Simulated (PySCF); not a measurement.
**Highest orbital energy against ionisation energy along the noble gases**

Calculated with PySCF 2.14, no spin-orbit coupling. Each cell gives −ε(HOMO) / ΔSCF in eV; NIST values include spin-orbit coupling, (s) semi-empirical, (t) theoretical.

```tsv
species	UHF	LDA	PBE	PBE0	r2SCAN	NIST (lowest levels)
Ne²⁺ (aug-cc-pVTZ, non-relativistic)	64.105 / 61.836	52.121 / 63.611	52.541 / 63.874	55.739 / 63.730	53.380 / 63.614	63.423
Ar²⁺ (aug-cc-pV(T+d)Z, non-relativistic)	40.436 / 39.400	34.095 / 40.840	34.164 / 40.730	36.019 / 40.731	34.601 / 40.700	40.735 ± 0.012 (s)
Kr²⁺ (aug-cc-pVTZ-PP with ECP10MDF, ECP)	35.147 / 34.336	29.900 / 35.728	29.799 / 35.440	31.417 / 35.482	30.272 / 35.575	35.838 ± 0.02
Xe²⁺ (aug-cc-pVTZ-PP with ECP28MDF, ECP)	30.037 / 29.366	25.876 / 30.811	25.707 / 30.477	27.062 / 30.500	26.049 / 30.514	31.05 ± 0.04 (s)
Rn²⁺ (aug-cc-pVTZ-PP with ECP60MDF, ECP)	28.139 / 27.522	24.388 / 29.034	24.166 / 28.665	25.428 / 28.670	24.443 / 28.596	29.4 ± 1 (s)
```

Q: How far is −ε(HOMO) from ΔSCF on average for each method, and why?

A: UHF 1.08 eV; LDA -6.73 eV; PBE -6.56 eV; PBE0 -4.69 eV; r2SCAN -6.05 eV. Hartree-Fock orbital energies lack relaxation and so exceed the ΔSCF value; semilocal functionals have convex E(N) from self-interaction, so their HOMO lies far too high; exact exchange moves hybrids part of the way back.
